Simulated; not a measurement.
Reactions of CH$_{6}$FNOSi, SMILES `N[SiH](F)CO`.

Isolated molecules relaxed with PBE0-D4/def2-TZVP; ΔE leaves out vibrations. CBS: MP2 limit from def2 TZ/QZ plus the TZ coupled-cluster correction, frozen cores. This one scheme is used for every species. Functionals use def2-TZVPP. B3LYP here is the variant with VWN-RPA as its local correlation; programs differ in this. For Br, Ga outer-core shells are correlated without core-valence functions, which leaves a few kJ/mol of doubt a bond. Scalar relativity is left out up to krypton. Each species was taken in one conformer, which may not be the lowest.

| reaction | CCSD(T)/CBS(def2) (eV) |
| --- | --- |
| `N[SiH](F)CO` + `N[SiH](N)O` → `N[Si@H](O)N[Si@@H](N)F` + CH₃OH | ? |
| `N[SiH](F)CO` + `N[SiH](N)Cl` → `N[Si@H](F)N[Si@@H](N)Cl` + CH₃OH | -0.91 |
| `N[SiH](F)CO` + `N[SiH2]S[SiH](N)F` → `N[Si@@H](F)S[Si@@H](N)F` + `N[SiH2]CO` | 0.06 |
| `N[SiH](F)CO` + `C[SiH2]N` → `N[SiH2]CO` + `N[SiH2]CF` | ? |
| `N[SiH](F)CO` + `N[SiH2]C[SiH](N)F` → `N[Si@H](F)C[Si@@H](N)F` + `N[SiH2]CO` | -0.03 |
| `N[SiH](F)CO` + `BC(F)[SiH2]F` → `B[C@@H](F)[Si@@H](N)F` + `OC[SiH2]F` | -0.02 |
| `N[SiH](F)CO` + `O[Si]([SiH3])(Cl)Br` → `N[SiH](Br)CO` + `O[Si](F)([SiH3])Cl` | -0.07 |
| `N[SiH](F)CO` + `[CH3][GaH][CH2]F` → `OC[SiH](F)CF` + `[CH3][GaH][NH2]` | 0.09 |
| `N[SiH](F)CO` + `CC(O)F` → `CC(F)OCO` + `N[SiH2]F` | 0.27 |
| `N[SiH](F)CO` + PH₃ → `N[SiH](F)P` + CH₃OH | ? |

Q: Fill in the missing values. (An estimate is asked.)

A: the program gave: `N[SiH](F)CO` + `N[SiH](N)O` → `N[Si@H](O)N[Si@@H](N)F` + CH₃OH: -1.01 eV; `N[SiH](F)CO` + `C[SiH2]N` → `N[SiH2]CO` + `N[SiH2]CF`: +2.85 eV; `N[SiH](F)CO` + PH₃ → `N[SiH](F)P` + CH₃OH: -0.31 eV.

Largest T1 diagnostic: 0.013, for PH₃.

Wall times of runs on species here (4 to 15 atoms): PBE0-D4/def2-TZVPP single point (27 runs), 0.65 to 37 s each on 2 to 4 threads, plus one NVIDIA H100 GPU for 7 of the runs; PBE0-D4/def2-TZVP vibrational analysis (19 runs), 8.5 s to 4.7 min each on 2 to 4 threads, plus one NVIDIA H100 GPU for one of the runs. They ran on various AMD EPYC, Arm Neoverse and Intel Xeon processors (where recorded). Some hosts and some GPUs were shared, and the program was a development build.
